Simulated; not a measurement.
Relaxation of [GeH5Si]+ (intended: bonds 3 Ge–H, 1 Ge–Si, 2 H–Si; every atom displaced at random, sigma 0.10 A). Method: PBE-D3(BJ)/def2-TZVP, restricted.

Input:
```yaml
crystal:
  periodic: [false, false, false]
  atoms:
    - { symbol: Si, position_ang: [1.2987, -0.2512, -0.0155] }
    - { symbol: Ge, position_ang: [-0.9271, 0.0975, -0.1198] }
    - { symbol: H, position_ang: [2.3027, 1.1055, 0.1878] }
    - { symbol: H, position_ang: [2.0619, -1.4454, -0.1373] }
    - { symbol: H, position_ang: [-1.7712, -0.3259, 1.3266] }
    - { symbol: H, position_ang: [-1.3499, 1.5831, -0.1812] }
    - { symbol: H, position_ang: [-1.615, -0.7635, -1.0605] }
basis:
  gaussian: { orbitals: def2-TZVP }
hamiltonian:
  xc: pbe
  dispersion: d3bj
total_charge: 1
magnetization:
  spin_polarized: false
relax:
  f_tol: 0.004
  max_steps: 150
  escape_saddle: false
```

Output:

```
[...]
reference -64455.40411673 eV, -2368.6924118477 hartree; 25, 25 occupied and 90, 90 virtual orbitals, 830 factors
relax step   4: F+E_penalty+E_count = -64455.52728820 eV  Δ(F+E_penalty+E_count) = -4.371e-2 eV  max|allowed force component| = 1.027e-1 eV/Å  Δτ_max = 0.1165 Å  (26 SCF iters, accepted)
these checks for a lower state are left out or cut short: starts, cluster_reference, orbital_swaps, neighbouring_geometries, increment
integrals: 0.04 GiB planned
830 factors; their error is unknown
mean field: 0.29 GiB planned
mean field -64455.40602182 eV, -2368.6924818585 hartree, gradient 1.1e-5 eV, S^2 0.000000; 0 other end points of the search recorded, 0 dependent functions left out
the calculation of the forces begins
reference -64455.40606342 eV, -2368.6924833875 hartree; 25, 25 occupied and 90, 90 virtual orbitals, 830 factors
relax step   5: F+E_penalty+E_count = -64455.52940434 eV  Δ(F+E_penalty+E_count) = -2.116e-3 eV  max|allowed force component| = 1.014e-1 eV/Å  Δτ_max = 0.0433 Å  (26 SCF iters, accepted)
these checks for a lower state are left out or cut short: starts, cluster_reference, orbital_swaps, neighbouring_geometries, increment
integrals: 0.04 GiB planned
830 factors; their error is unknown
mean field: 0.29 GiB planned
mean field -64455.40746693 eV, -2368.6925349653 hartree, gradient 1.2e-5 eV, S^2 0.000000; 0 other end points of the search recorded, 0 dependent functions left out
the calculation of the forces begins
reference -64455.40750856 eV, -2368.6925364954 hartree; 25, 25 occupied and 90, 90 virtual orbitals, 830 factors
relax step   6: F+E_penalty+E_count = -64455.53086582 eV  Δ(F+E_penalty+E_count) = -1.461e-3 eV  max|allowed force component| = 8.486e-2 eV/Å  Δτ_max = 0.0307 Å  (27 SCF iters, accepted)
these checks for a lower state are left out or cut short: starts, cluster_reference, orbital_swaps, neighbouring_geometries, increment
integrals: 0.04 GiB planned
830 factors; their error is unknown
mean field: 0.29 GiB planned
mean field -64455.40809798 eV, -2368.6925581559 hartree, gradient 1.3e-5 eV, S^2 0.000000; 0 other end points of the search recorded, 0 dependent functions left out
the calculation of the forces begins
reference -64455.40813960 eV, -2368.6925596857 hartree; 25, 25 occupied and 90, 90 virtual orbitals, 830 factors
relax step   7: F+E_penalty+E_count = -64455.53160003 eV  Δ(F+E_penalty+E_count) = -7.342e-4 eV  max|allowed force component| = 1.936e-2 eV/Å  Δτ_max = 0.0135 Å  (26 SCF iters, accepted)
these checks for a lower state are left out or cut short: starts, cluster_reference, orbital_swaps, neighbouring_geometries, increment
integrals: 0.04 GiB planned
830 factors; their error is unknown
mean field: 0.29 GiB planned
mean field evaluation 64: about -64455.4081 eV, gradient 1.3e-5 eV
mean field -64455.40813969 eV, -2368.6925596888 hartree, gradient 1.3e-5 eV, S^2 0.000000; 0 other end points of the search recorded, 0 dependent functions left out
the calculation of the forces begins
reference -64455.40818132 eV, -2368.6925612186 hartree; 25, 25 occupied and 90, 90 virtual orbitals, 830 factors
relax step   8: F+E_penalty+E_count = -64455.53167098 eV  Δ(F+E_penalty+E_count) = -7.095e-5 eV  max|allowed force component| = 1.579e-3 eV/Å  Δτ_max = 0.0139 Å  (26 SCF iters, accepted)
these checks for a lower state are left out or cut short: starts, cluster_reference, orbital_swaps, neighbouring_geometries, increment
integrals: 0.04 GiB planned
830 factors; their error is unknown
mean field: 0.29 GiB planned
mean field -64455.40816383 eV, -2368.6925605758 hartree, gradient 9.8e-6 eV, S^2 0.000000; 0 other end points of the search recorded, 0 dependent functions left out
the calculation of the forces begins
reference -64455.40820545 eV, -2368.6925621056 hartree; 25, 25 occupied and 90, 90 virtual orbitals, 830 factors
relax step   9: F+E_penalty+E_count = -64455.53173677 eV  Δ(F+E_penalty+E_count) = -6.579e-5 eV  max|allowed force component| = 2.743e-2 eV/Å  Δτ_max = 0.0312 Å  (25 SCF iters, accepted)
these checks for a lower state are left out or cut short: starts, cluster_reference, orbital_swaps, neighbouring_geometries, increment
integrals: 0.04 GiB planned
830 factors; their error is unknown
mean field: 0.29 GiB planned
mean field -64455.40819435 eV, -2368.6925616975 hartree, gradient 1.4e-5 eV, S^2 0.000000; 0 other end points of the search recorded, 0 dependent functions left out
the calculation of the forces begins
reference -64455.40823598 eV, -2368.6925632274 hartree; 25, 25 occupied and 90, 90 virtual orbitals, 830 factors
relax step  10: F+E_penalty+E_count = -64455.53176679 eV  Δ(F+E_penalty+E_count) = -3.002e-5 eV  max|allowed force component| = 2.558e-2 eV/Å  Δτ_max = 0.0093 Å  (27 SCF iters, accepted)
these checks for a lower state are left out or cut short: starts, cluster_reference, orbital_swaps, neighbouring_geometries, increment
integrals: 0.04 GiB planned
830 factors; their error is unknown
mean field: 0.29 GiB planned
mean field -64455.40830352 eV, -2368.6925657094 hartree, gradient 1.9e-5 eV, S^2 0.000000; 0 other end points of the search recorded, 0 dependent functions left out
the calculation of the forces begins
reference -64455.40834516 eV, -2368.6925672396 hartree; 25, 25 occupied and 90, 90 virtual orbitals, 830 factors
relax step  11: F+E_penalty+E_count = -64455.53184075 eV  Δ(F+E_penalty+E_count) = -7.397e-5 eV  max|allowed force component| = 9.798e-3 eV/Å  Δτ_max = 0.0396 Å  (25 SCF iters, accepted)
these checks for a lower state are left out or cut short: starts, cluster_reference, orbital_swaps, neighbouring_geometries, increment
integrals: 0.04 GiB planned
830 factors; their error is unknown
mean field: 0.29 GiB planned
mean field -64455.40828384 eV, -2368.6925649862 hartree, gradient 1.4e-5 eV, S^2 0.000000; 0 other end points of the search recorded, 0 dependent functions left out
the calculation of the forces begins
reference -64455.40832547 eV, -2368.6925665160 hartree; 25, 25 occupied and 90, 90 virtual orbitals, 830 factors
relax step  12: F+E_penalty+E_count = -64455.53184309 eV  Δ(F+E_penalty+E_count) = -2.337e-6 eV  max|allowed force component| = 9.738e-3 eV/Å  Δτ_max = 0.0136 Å  (26 SCF iters, accepted)
these checks for a lower state are left out or cut short: starts, cluster_reference, orbital_swaps, neighbouring_geometries, increment
integrals: 0.04 GiB planned
830 factors; their error is unknown
mean field: 0.29 GiB planned
mean field evaluation 96: about -64455.4083 eV, gradient 3.4e-5 eV
mean field -64455.40832471 eV, -2368.6925664881 hartree, gradient 8.1e-5 eV, S^2 0.000000; 0 other end points of the search recorded, 0 dependent functions left out
the calculation of the forces begins
reference -64455.40836634 eV, -2368.6925680182 hartree; 25, 25 occupied and 90, 90 virtual orbitals, 830 factors
relax step  13: F+E_penalty+E_count = -64455.53186253 eV  Δ(F+E_penalty+E_count) = -1.944e-5 eV  max|allowed force component| = 9.580e-3 eV/Å  Δτ_max = 0.0027 Å  (18 SCF iters, accepted)
these checks for a lower state are left out or cut short: starts, cluster_reference, orbital_swaps, neighbouring_geometries, increment
integrals: 0.04 GiB planned
830 factors; their error is unknown
mean field: 0.29 GiB planned
mean field -64455.40832550 eV, -2368.6925665171 hartree, gradient 4.7e-5 eV, S^2 0.000000; 0 other end points of the search recorded, 0 dependent functions left out
the calculation of the forces begins
reference -64455.40836713 eV, -2368.6925680471 hartree; 25, 25 occupied and 90, 90 virtual orbitals, 830 factors
relax step  14: F+E_penalty+E_count = -64455.53186752 eV  Δ(F+E_penalty+E_count) = -4.995e-6 eV  max|allowed force component| = 7.993e-4 eV/Å  Δτ_max = 0.0008 Å  (17 SCF iters, accepted)
integrals: 0.04 GiB planned
830 factors; their error is unknown
mean field: 0.29 GiB planned
mean field -64455.40832550 eV, -2368.6925665171 hartree, gradient 4.7e-5 eV, S^2 0.000000; 1 other end points of the search recorded, 0 dependent functions left out
the calculation of the forces begins
reference -64455.40836713 eV, -2368.6925680471 hartree; 25, 25 occupied and 90, 90 virtual orbitals, 830 factors
Total energy: -64455.53190916 eV, -2368.6971081328 hartree
Atom 0 at     1.279388    -0.131049     0.004694 Å, force     0.000799    -0.000046     0.000262 eV/Å
Atom 1 at    -1.109345     0.135320    -0.074660 Å, force     0.000373    -0.000065     0.000115 eV/Å
Atom 2 at     2.226454     0.941659     0.427706 Å, force    -0.000645    -0.000422    -0.000181 eV/Å
Atom 3 at     1.985562    -1.416272    -0.271112 Å, force    -0.000441     0.000477    -0.000035 eV/Å
Atom 4 at    -1.418293    -0.273689     1.385395 Å, force     0.000030     0.000080    -0.000155 eV/Å
Atom 5 at    -1.355542     1.621840    -0.359581 Å, force    -0.000036     0.000094    -0.000001 eV/Å
Atom 6 at    -1.608124    -0.877709    -1.112342 Å, force    -0.000081    -0.000117    -0.000005 eV/Å
Dipole moment:     0.776138    -0.084337     0.018471 e Å
```

Vibrations at the relaxed geometry, end of the output:

```
the calculation of the forces begins
reference -64455.40835127 eV, -2368.6925674644 hartree; 25, 25 occupied and 90, 90 virtual orbitals, 830 factors
Total energy: -64455.53191343 eV, -2368.6971082897 hartree
Atom 0 at     1.279388    -0.131050     0.004694 Å, force     0.000801    -0.000101     0.000225 eV/Å
Atom 1 at    -1.109345     0.135320    -0.074660 Å, force     0.000305    -0.000095     0.000168 eV/Å
Atom 2 at     2.226454     0.941659     0.427706 Å, force    -0.000665    -0.000425    -0.000194 eV/Å
Atom 3 at     1.985562    -1.416272    -0.271112 Å, force    -0.000423     0.000509    -0.000023 eV/Å
Atom 4 at    -1.418293    -0.273689     1.385395 Å, force     0.000020     0.000083    -0.000147 eV/Å
Atom 5 at    -1.355542     1.621840    -0.359581 Å, force    -0.000015     0.000081    -0.000031 eV/Å
Atom 6 at    -1.608124    -0.877709    -1.112342 Å, force    -0.000022    -0.000053     0.000002 eV/Å
Dipole moment:     0.776135    -0.084337     0.018471 e Å
Vibrations: 64.91 258.45 328.33 328.62 544.14 621.39 694.54 805.71 819.18 927.11 2075.58 2139.50 2164.17 2179.46 2222.56 cm⁻¹, zero-point energy 1.002638 eV
```

Outcome: the intended bonds are there; minimum. Another start of this set ends 0.390 eV lower at this level (bonds 2 Ge–H, 1 Ge–Si, 3 H–Si; Cs). Bonds are judged by distance (1.2 times the sum of covalent radii, 1.32 for bridging hydrogen, 1.5 where pieces are held stiffly; atoms across a flat four-ring of two O, N, S or halogen bridges, and doubly bridged s-block atoms, are not joined).
